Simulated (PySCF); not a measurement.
Ga(F)2(OH)(AsH3) (AsF2GaH4O), SMILES [AsH3].[OH][Ga]([F])[F] (of its parts, which are bonded in the computed structure), neutral, multiplicity 1.

Coordinates come from a PBE0-D3(BJ)/def2-SVP optimisation. The values are those of a single conformer.

Method: TDDFT-PBE/def2-SVPD in PySCF.

Vertical excitations. Gas-phase values at a fixed geometry.

Task: List the lowest excited states. (An estimate is asked for; the answer gives what the named calculation found.)

Result: 
```csv
state,energy (eV),λ (nm),f,main pairs
S1,5.49,226,0.060,HOMO→LUMO 95 %
S2,5.84,212,0.005,"HOMO→LUMO+1 77 %, HOMO→LUMO+2 19 %"
S3,5.91,210,0.006,"HOMO→LUMO+2 75 %, HOMO→LUMO+1 15 %"
S4,6.22,199,0.129,HOMO−1→LUMO 84 %
S5,6.47,192,0.004,HOMO−1→LUMO+1 85 %
S6,6.50,191,0.047,"HOMO−2→LUMO 46 %, HOMO−1→LUMO+2 40 %"
S7,6.56,189,0.040,"HOMO−1→LUMO+2 50 %, HOMO−2→LUMO 36 %"
S8,6.67,186,0.007,HOMO→LUMO+3 93 %
S9,6.69,185,0.009,HOMO−3→LUMO 95 %
S10,6.82,182,0.001,HOMO−4→LUMO 98 %
T1,5.19,239,0,HOMO→LUMO 98 %
T2,5.64,220,0,HOMO→LUMO+1 92 %
T3,5.71,217,0,HOMO→LUMO+2 91 %
T4,5.82,213,0,HOMO−1→LUMO 98 %
```
Triplets are in the Tamm–Dancoff approximation, which puts them higher than full response would, so one can lie above its singlet here.
